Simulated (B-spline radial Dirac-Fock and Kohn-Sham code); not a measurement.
# Kohn-Sham estimates against Dirac-Fock for the levels of Th¹¹⁺

System: Th¹¹⁺ in the configuration [Xe] 4f14 5d10 6s1.

The density-functional columns are spherical, spin-unpolarised Dirac-Kohn-Sham results without Breit or QED terms: −ε is minus the orbital energy of the initial state and ΔSCF the difference of two total energies. The reference in the last column comes from Dirac-Fock energy differences between relaxed states, corrected for Breit and QED terms. All numbers are from a radial B-spline solver, in eV; a selection of levels is shown. The Kohn-Sham columns are given as differences from the reference. For the 1s level of heavy atoms much of the gap between ΔSCF and the reference is the Breit and QED part, -681.2 eV here; for other levels the error of the functional can be larger.

| level | LDA −ε − DF | LDA ΔSCF − DF | Dirac-Fock |
| --- | --- | --- | --- |
| K | -72.7 | +675.8 | 109810.1 |
| L1 | -188.6 | -40.9 | 20643.3 |
| L2 | -119.1 | +72.6 | 19858.6 |
| L3 | -155.5 | -3.6 | 16465.7 |
| M1 | -117.0 | -68.4 | 5355.6 |
| M2 | -93.4 | -41.0 | 5001.9 |
| M3 | -94.5 | -48.6 | 4217.7 |
| M4 | -70.2 | -15.8 | 3657.4 |
| M5 | -72.9 | -20.7 | 3498.8 |
| N1 | -70.6 | -45.9 | 1498.7 |
| N2 | -60.5 | -35.7 | 1340.1 |
| N3 | -59.3 | -36.2 | 1136.0 |
| N4 | -45.0 | -21.9 | 881.5 |
| N5 | -44.8 | -22.2 | 843.8 |
| N6 | -23.8 | -0.6 | 507.4 |
| N7 | -24.1 | -1.2 | 498.1 |
| O2 | -21.9 | -7.8 | 393.7 |
| O3 | -22.4 | -9.3 | 346.5 |
| O4 | -11.0 | +1.1 | 250.0 |
| O5 | -11.1 | +0.7 | 242.9 |
| P1 | -3.9 | +4.1 | 181.5 |

For the outermost level NIST gives 181 ± 2.5 eV (theoretical); the differences from it are LDA −ε -3.37, LDA ΔSCF +4.65, Dirac-Fock +0.52 eV.

Values without a named source are computed, but for edge energies of neutral atoms, which are taken from tables.
